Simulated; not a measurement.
Reactions of C₂H₈OSi₂, SMILES `C=C[SiH2]O[SiH3]`.

Calculated with an electronic-structure code (gas phase, PBE0-D4/def2-TZVP geometries, no zero-point term in ΔE). CBS: MP2 limit from def2 TZ/QZ plus the TZ coupled-cluster correction, frozen cores. This one scheme is used for every species. Functionals use def2-TZVPP. def2 core potentials past Kr. For I, Te outer-core shells are correlated without core-valence functions, which leaves a few kJ/mol of doubt a bond. One conformer a species, not always the lowest.

```json
{"reaction": "`C=C[SiH2]O[SiH3]` + HCl → `C=C[SiH2]Cl` + `O[SiH3]`", "ωB97X-V (eV)": "0.11"}
{"reaction": "`C=C[SiH2]O[SiH3]` + H₂S → `[SiH3]O[SiH2]S` + `C=C`", "ωB97X-V (eV)": "-0.64"}
{"reaction": "`C=C[SiH2]O[SiH3]` + `O=C[SiH](O)Cl` → `O=C[SiH](Cl)O[SiH3]` + `C=C[SiH2]O`", "ωB97X-V (eV)": "0.03"}
{"reaction": "`C=C[SiH2]O[SiH3]` + `[SiH3]C1=CN1` → `[SiH3]C1=CN1[SiH3]` + `C=C[SiH2]O`", "ωB97X-V (eV)": "0.86"}
{"reaction": "`C=C[SiH2]O[SiH3]` + `O[SiH3]` → `[SiH3]O[SiH2]O[SiH3]` + `C=C`", "ωB97X-V (eV)": "-1.27"}
{"reaction": "`C=C[SiH2]O[SiH3]` + `O[SiH2][TeH]` → `O[SiH]([SiH3])[TeH]` + `C=C[SiH2]O`", "ωB97X-V (eV)": "1.05"}
{"reaction": "`C=C[SiH2]O[SiH3]` + `[NH2][AlH2]` → `[AlH2][NH][SiH2]O[SiH3]` + `C=C`", "ωB97X-V (eV)": "-0.68"}
{"reaction": "`C=C[SiH2]O[SiH3]` + H₂ → `[SiH3]O[SiH3]` + `C=C`", "ωB97X-V (eV)": "-0.15"}
{"reaction": "`C=C[SiH2]O[SiH3]` + `N[SiH3]` → `C=C[SiH2]N[SiH3]` + `O[SiH3]`", "ωB97X-V (eV)": "0.52"}
{"reaction": "`C=C[SiH2]O[SiH3]` + HI → `C=C[SiH2]I` + `O[SiH3]`", "ωB97X-V (eV)": "0.24"}
```

(1) Give the CCSD(T)/CBS values in the same order. (Best estimate.)

Largest T1 diagnostic: 0.014, for `[SiH3]C1=CN1[SiH3]`.

Answers

(1) The program gave: 0.13, -0.65, 0.03, 0.84, -1.29, 1.06, -0.71, -0.12, 0.51, 0.20 eV.

Wall-clock times of runs on species here (2 to 14 atoms): PBE0-D4/def2-TZVPP single point (23 runs), 0.05 to 6 s each; wB97X-V/def2-TZVPP single point (23 runs), 0.15 to 16 s each; PBE0-D4/def2-TZVP relaxation (23 runs), 0.15 s to 1.7 min each; CCSD(T)/def2-TZVPP single point (23 runs), 0.1 s to 11 min each; PBE0-D4/def2-TZVP vibrational analysis (22 runs), 0.15 s to 4.2 min each. They ran on 2 to 4 threads of various AMD EPYC, Arm Neoverse and Intel Xeon processors (where recorded). Some hosts were shared with other jobs. The program was a development build.
